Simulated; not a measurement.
Results of a calculation; reference values are marked as such.
Species: Md46+. Configuration: [Kr] 4d10 4f9 (the NIST ground configuration).

Level of theory: scalar-relativistic Kohn-Sham, PBE, spin-unpolarised, spherical densities, point nucleus (a radial shooting solver on a logarithmic mesh with Libxc functionals).

Energy parts (Ry):
part                        energy
total                  -68731.1455
kinetic                 85549.1421
electron-nucleus      -169976.1828
Hartree                 16658.1313
exchange-correlation     -962.2361

Orbitals (lengths in bohr, moments of r in powers of bohr; <r^-3> diverges for s and p1/2; r(90%) holds 90 % of the orbital's charge):
orbital  occ.  eigenvalue (Ry)  <r^-3>      <r>  r(90%)  <1/r>
1s          2        -10925.34       -  0.01176  0.0221  148.2
2s          2        -2234.239       -  0.04936  0.0775  34.92
2p          6        -1810.480   71640  0.04749  0.0779  27.28
3s          2        -682.8897       -   0.1274   0.187  12.75
3p          6        -567.5223   18210   0.1340   0.200  10.65
3d         10        -483.5038    1837   0.1224   0.189  9.759
4s          2        -276.2612       -   0.2671   0.380  5.754
4p          6        -237.1752    5470   0.2887   0.414  4.957
4d         10        -204.4348   529.3   0.2928   0.428  4.528
4f          9        -173.3777   128.5   0.2737   0.411  4.233

The highest occupied level is 4f at -2358.9 eV. Summed over all electrons, <r^2> = 2.837 bohr^2, which gives a Langevin (diamagnetic) susceptibility term of -2.25 x 10^-6 cm^3/mol. The density falls to 0.001 e/bohr^3 at r = 0.89 bohr.

The run behind this took 0.13 s on one thread (processor not recorded).
